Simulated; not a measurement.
`C#CO[SiH3]` + `[OH][Al]([SH])[Cl]` → `[SiH3][O][Al]([SH])[Cl]` + `C#CO`  (ligand exchange at the Si–O bond)

Calculated with an electronic-structure code (gas phase, PBE0-D4/def2-TZVP geometries, no zero-point term in ΔE). CCSD(T)/CBS is the MP2 limit (def2-TZVPP, def2-QZVPP) plus CCSD(T) − MP2 in def2-TZVPP, frozen cores. This one scheme is used for every species. Functionals use def2-TZVPP. Each species was taken in one conformer, which may not be the lowest.

| species | PBE0 energy (Eh) |
| --- | --- |
| `C#CO[SiH3]` | -443.03900 |
| `[OH][Al]([SH])[Cl]` | -1177.01554 |
| `[SiH3][O][Al]([SH])[Cl]` | -1467.63121 |
| `C#CO` | -152.42995 |

Work out ΔE.

ΔE = (-1467.63121) + (-152.42995) − (-443.03900) − (-1177.01554) = -0.00662 Eh = -17.4 kJ/mol. CCSD(T)/CBS gives -17.3 kJ/mol.

Largest T1 diagnostic among the species: 0.013.

Leaving LDA and LC-ωPBE aside and taking each functional with its dispersion term where it has one, the values, not all of them listed here, spread over 8.6 kJ/mol, from BHLYP-D4 to revPBE-D4. From PBE to PBE0 (25 % exact exchange), in def2-TZVPP and without D4, ΔE moves by −3.4 kJ/mol.

Wall-clock times of runs on species here (5 to 9 atoms): revPBE-D4/def2-TZVPP single point (4 runs), 0.4 to 1.7 s each; PBE0-D4/def2-TZVP vibrational analysis (4 runs), 10 to 85 s each. They ran on 2 to 4 threads of AMD EPYC 9R45 or Arm Neoverse V2 (where recorded). Some hosts were shared with other jobs. The program was a development build.
